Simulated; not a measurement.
Charge is removed step by step from the 5p3/2 level of Eu3+, starting from [Kr] 4d10 4f6 5s2 5p(1/2: 2, 3/2: 4). Level of theory: Dirac Kohn-Sham, PBE, spin-unpolarised, spherical densities, point nucleus; open shells fill j = l - 1/2 first (a radial shooting solver on a logarithmic mesh with Libxc functionals). At the starting occupation the eigenvalue is -49.602 eV. Estimate the energy to remove one whole electron from this level, the eigenvalue at the end, and how far E(n) bends from a straight line.

Answer. Delta-SCF 56.250 eV; final eigenvalue -62.998 eV; the deviation from the straight line is -1.675 eV at 0.5 electron removed, the largest on the grid computed. Slater's transition state (half an electron removed) gives 56.226 eV. Integrating minus the eigenvalue over the occupation (Janak's theorem) gives 56.250 eV. The mean slope of the eigenvalue, de/dn, is 13.4 eV per electron.

Cost: 11 timed runs behind this took 0.2 to 0.21 s of wall time each (median 0.21 s), on one thread (processor not recorded).
